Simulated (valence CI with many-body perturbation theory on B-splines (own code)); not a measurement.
**Rn LV in brief**

Calculated by configuration interaction combined with many-body perturbation theory (CI+MBPT): four valence electrons over a frozen Dirac-Fock core [Ar] 3d10, radial functions for each j: 9 s, 9 p, 8 d, 6 f, 3 g, 1 h, with the one-electron correlation potential Σ1, the two-electron term Σ2, the three-electron term Σ3, Breit, model QED; selected CI, second order for the rest, scaled by the run's own slope (own B-spline code, finite nucleus).

The last digits are not significant, and no measured levels were compared; by estimate large intervals hold to a few tenths of a per cent, small ones and those within an open d or f shell to about a per cent.

Levels are named by their leading jj configuration (3d3/2^4 stands for four electrons in 3d with j = 3/2), which in mixed levels can hold well under half, so a name can repeat and another be missing.

Rates and lifetimes use the calculated energies. Strong lines usually hold to 10 to 20 %, long lifetimes can be off by a factor of two.

What is the ground level?

(4s^2 4p1/2^2) J=0, composition 69 % 4s²4p² ³P + 31 % 4s²4p² ¹S.

How well does LS coupling describe the low levels?

Among the lowest 20 levels the leading LS term, summed over configurations, holds 59 % on average. For single configurations the figures are 58 % in LS and 97 % in jj coupling. Terms mix most in the J = 2 level at 541.34 eV, where the leading one holds 30 %.

What is the ionisation energy?

3435 eV; NIST lists 3433 ± 5 eV (theoretical).

Name the longest-lived excited levels whose lifetime is computed, and their main decay.

(4s^2 4p1/2 4p3/2) J=2 at 215.62 eV lives 273 ns, mostly by E2 to (4s^2 4p1/2^2) J=0; (4s^2 4p1/2 4p3/2) J=1 at 210.33 eV lives 17.3 ns, mostly by M1 to (4s^2 4p1/2^2) J=0; (4s^2 4p3/2 4d5/2) J=4 at 669.00 eV lives 12.2 ns, mostly by M1 to (4s^2 4p1/2 4d5/2) J=3.

What are the static dipole polarisabilities of the lowest levels?

(4s^2 4p1/2^2) J=0 0.0122 bohr³, of which the core gives 0.000976.

Timing: the run behind this took 40 s of wall time on one thread of Intel Xeon 6975P-C (Granite Rapids). The host was shared, so the time is rough.
